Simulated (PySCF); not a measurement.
**Question.** Write Cartesian coordinates for `BP[SiH2]CCC` as optimised with PBE0-D3(BJ)/def2-SVP.

**Answer.** 
```xyz
18
C3H12BPSi angstrom
B      3.8387   -0.1488    1.0678
P      2.3721    0.9534    1.2950
Si     0.5907   -0.0460    0.3617
C     -0.9294    1.0306    0.6652
C     -2.2002    0.6068   -0.0736
C     -2.6990   -0.7805    0.3008
H      3.7128   -1.3270    1.3025
H      4.9231    0.3198    0.8230
H      2.6025    2.1185    0.5159
H      0.7653   -0.2719   -1.1084
H      0.5236   -1.3732    1.0442
H     -1.1006    1.0597    1.7561
H     -0.6508    2.0603    0.3796
H     -2.9945    1.3456    0.1289
H     -2.0224    0.6523   -1.1624
H     -1.9637   -1.5629    0.0499
H     -3.6316   -1.0277   -0.2283
H     -2.8981   -0.8550    1.3821
```

Any rigid rotation of these coordinates is as good. Atoms count from 1 in this order. B1 (three-coordinate boron) is planar (angles 120.8°, 120.4° and 118.4°, sum 359.6°, 0.05 Å off the plane of its three neighbours). P2 (three-coordinate phosphorus) is pyramidal (angles 108.2°, 107.0° and 105.4°, sum 320.7°, 0.66 Å off the plane of its three neighbours). Of the pairs four or more bonds apart, Si3···H16 is among the closest relative to their van der Waals radii: 2.99 Å, 91 % of the sum of Bondi's values. Si3 (SiH2 silicon) is distorted tetrahedral (angles from 104.0° to 113.4°).

Bonds between heavy atoms (Å): B1–P2 1.849, P2–Si3 2.246, Si3–C4 1.887, C4–C5 1.530, C5–C6 1.521.

The calculation used PBE0-D3(BJ)/def2-SVP geometry optimisation, gas phase in PySCF 2.14.0.

Point group: C1 (no symmetry element, even within 0.4 Å). PBE0-D3(BJ)/def2-SVP frequencies: not computed here. One conformer, not necessarily the lowest (H–B1–P2–Si3 -46° and 142°, B1–P2–Si3–C4 177°, P2–Si3–C4–C5 172°, Si3–C4–C5–C6 62°).

The run took 97 s of wall time on Arm Neoverse V1, one thread, shared host, and the process peaked at 0.60 GiB of memory. These figures are those of the optimisation.
